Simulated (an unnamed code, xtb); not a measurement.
**C4H6F2Ge: 3 structures ranked**

3 gas-phase structures of C4H6F2Ge, from a drawn sample of its isomers (lower ones may exist). Each was relaxed with GFN2-xTB; where two conformers were screened, the lower at r2SCAN-D4/def2-SVP is listed:

A. `FC[C]1=C(F)[CH2][GeH2]1`, a singlet
B. `F/C=[C]1\C[C@H](F)[GeH2]1`, a singlet
C. `F[C@@H]1C=C[CH2][Ge@H]1[F]`, a singlet

Problem. Which do you expect lowest at r2SCAN-D4/def2-SVP, and how would the others follow?

Solution. Calculated order at r2SCAN-D4/def2-SVP: C (0.0), A (160.4), B (199.8) kJ/mol.

Energies above the lowest of each column, in kJ/mol; the last columns are at B3LYP/def2-SVP geometries:

```tsv
structure	GFN2-xTB	HF/STO-3G	r2SCAN-D4/def2-SVP	B3LYP/def2-SVP	CCSD(T)/def2-SVP + ΔMP2/def2-TZVPP
C	0.0	0.0	0.0	0.0	0.0
A	175.2	80.1	160.4	163.7	178.8
B	188.2	102.9	199.8	199.7	219.0
```

Every level run on C puts it lowest or level with the lowest. Some further structures that were screened fall inside this span and aren't listed. Flexible structures stand in one conformer each, not always the lowest. ΔMP2 is the change of the MP2 energy from the smaller to the larger basis.

Programs: unnamed code, xtb 6.7.1.

Wall-clock times with 13 atoms in the input: unnamed code (15 runs), 0.26 to 53 s each. They ran on 4 threads of Arm Neoverse V1. The hosts were shared, so the times are rough. The unnamed code was a development build.
